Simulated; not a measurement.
Spin states of IrN, started linear. Each multiplicity (1, 5) was relaxed separately, from its own PBE0/def2-TZVP with def2 ECPs geometry; that of the singlet:

```xyz
2

Ir     0.0135     0.0252    -0.7902
N     -0.0135    -0.0252     0.7902
```

Charge 0. Energies are electronic, without zero-point terms. Runs at multiplicity 3, 7 are not shown (unconverged, doubtful or too high), so this orders the listed states alone. The multiplicity alone is fixed; the spatial state is the one that the search reached.

Results with frozen-core CCSD(T)/def2-TZVP with def2 ECPs (restricted for the singlet, unrestricted otherwise):

```json
[
 {"state": "singlet", "ΔE (kcal/mol)": "0.0", "<S²> of the reference": "0.00", "point group": "C∞v", "bonding": "same bonds", "Hessian": "minimum"},
 {"state": "quintet", "ΔE (kcal/mol)": "46.7", "<S²> of the reference": "6.06", "point group": "C∞v", "bonding": "same bonds", "Hessian": "minimum"}
]
```

- singlet: Distances (Å): Ir1–N2 1.606.
- quintet: Bonds (Å): Ir1–N2 1.739.

Frozen orbitals beyond the core potentials: 1. Spin–orbit coupling is left out, which matters for heavy atoms.
singlet: The log notes that the restricted HF determinant, a minimum among restricted ones, is lowered by spin polarisation, as is common in HF with low-lying triplets, stretched bonds or diradicals.
quintet: The T1 diagnostic is 0.058, a warning sign for a single-reference method.
